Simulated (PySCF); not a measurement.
**Ionisation energy of Rn⁵⁶⁺ by level of theory**

Rn⁵⁶⁺ [Ar] 3d10 4s2 → Rn⁵⁷⁺ [Ar] 3d10 4s1 [4s1/2^1, M_J = 1/2], as a difference of total energies. Calculation: PySCF 2.14, in an uncontracted even-tempered set (16 s from 9.2 bohr⁻², ratio 2.8; 13 p from 12 bohr⁻², ratio 2.8; 8 d from 21 bohr⁻², ratio 2.8; 4 f from 48 bohr⁻², ratio 3); the two-component X2C-1e Hamiltonian. Correlated levels: [Ne] frozen; the 72 highest virtual spinors dropped. "Screened" scales the spin-orbit matrix elements by Boettger's factors to mimic the two-electron term; Breit and QED terms are absent.

```json
{"method": "GHF (spin-free)", "ionisation energy (eV)": "3677.4"}
{"method": "GMP2 (spin-free)", "ionisation energy (eV)": "3680.1"}
{"method": "GHF (screened spin-orbit)", "ionisation energy (eV)": "3676.5"}
{"method": "GMP2 (screened spin-orbit)", "ionisation energy (eV)": "3679.5"}
```

Task: How much does correlation contribute at GMP2 (screened spin-orbit)?

Result: 3679.5 − (3676.5) = 3.0 eV, measured against GHF (screened spin-orbit).

Breit and QED terms and the two-electron picture change are absent.

For comparison: 3699 ± 5 eV (theoretical estimate listed by NIST; NIST Atomic Spectra Database, ionization energies).
